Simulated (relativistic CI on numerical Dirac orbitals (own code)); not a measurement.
At LXI: q coefficients and field-shift factors

Calculated at this level of theory: Dirac-Coulomb-Breit CI, orbitals from a KLI potential per configuration, derivatives by finite differences, unscaled Slater integrals, QED left out (own radial code, finite nucleus).

CI space (outside the closed core [Ne]): 3s2 3p6 3d7, 3s2 3p5 3d8, 3s2 3p4 3d9, 3s 3p6 3d8, 3p6 3d9, 3s 3p5 3d9, 3s2 3p6 3d6 4s, 3s2 3p6 3d6 4p. Levels of other configurations are missing.

With x = (α/α₀)² − 1 an excitation energy changes as ω = ω₀ + qx; K = 2q/ω₀ is the relative enhancement. Terms are leading LS components, so labels can repeat. The field-shift factor is F = δν/δ⟨r²⟩ for the transition from the lowest level.

Lowest level 3s2 3p6 3d7 4F_9/2.

```csv
Level,ω₀ (cm⁻¹),q (cm⁻¹),F (GHz/fm²)
3s2 3p6 3d7 2P_3/2,126718,16070,-0.408
3s2 3p6 3d7 2D_5/2,202018,29560,2.24
3s2 3p6 3d7 4F_7/2,1046165,1.11e+06,51.6
3s2 3p6 3d7 4F_9/2,1106524,1.092e+06,51.7
3s2 3p6 3d7 4P_3/2,1145607,1.121e+06,52.4
3s2 3p6 3d7 4P_5/2,1169346,1.123e+06,52.7
3s2 3p6 3d7 2P_1/2,1176998,1.115e+06,50.8
3s2 3p6 3d7 2H_11/2,1187152,1.085e+06,52.8
3s2 3p6 3d7 2F_7/2,1263349,1.111e+06,53
3s2 3p6 3d7 2F_5/2,1301979,1.103e+06,53
3s2 3p6 3d7 2D_3/2,1485766,1.124e+06,55.7
3s2 3p6 3d7 4F_5/2,2158460,2.212e+06,103
3s2 3p6 3d7 4P_3/2,2202436,2.222e+06,103
```

At this charge energies of transitions that change n are usually good to better than 1 %, and those within a shell (Δn = 0) to a few per cent.

Which transition from the lowest level has the largest |K|?

3s2 3p6 3d7 4F_7/2 at 1046165 cm⁻¹, K = 2.12.
